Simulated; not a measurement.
Task: Pa LXIX, configuration [Ar] 3d5. Method: non-relativistic Kohn-Sham, exchange-only LDA, spin-polarised, spherical densities, point nucleus; open shells are filled with parallel spins first (spin-orbit coupling, left out, can overturn this in heavy ions); relativity is left out, which matters for an element this heavy; computed with a radial shooting solver on a logarithmic mesh with Libxc functionals. Some entries of the table are withheld. Estimate them.

orbital  occ.  eigenvalue (eV)  <r> (bohr)  <1/r> (bohr^-1)
1s up       1        -103108.5     0.01662            90.41
1s down     1        -103107.0     0.01662            90.41
2s up       1        -21827.11     0.06921            21.55
2s down     1        -21789.02     0.06916            21.57
2p up       3        -21308.45         (1)            21.57
2p down     3        -21279.84         (2)            21.59
3s up       1              (3)      0.1653            8.918
3s down     1              (4)      0.1656            8.893
3p up       3        -8366.239         (5)            8.880
3p down     3        -8331.545         (6)            8.854
3d up       5        -7988.376      0.1340            8.788
3d down     0        -7943.155      0.1344            8.772

Result: 
(1) 2p up <r> (bohr): 0.05835
(2) 2p down <r> (bohr): 0.05829
(3) 3s up eigenvalue (eV): -8588.061
(4) 3s down eigenvalue (eV): -8556.290
(5) 3p up <r> (bohr): 0.1559
(6) 3p down <r> (bohr): 0.1562

Cost: the calculation behind this took 0.3 s on one thread (processor not recorded).
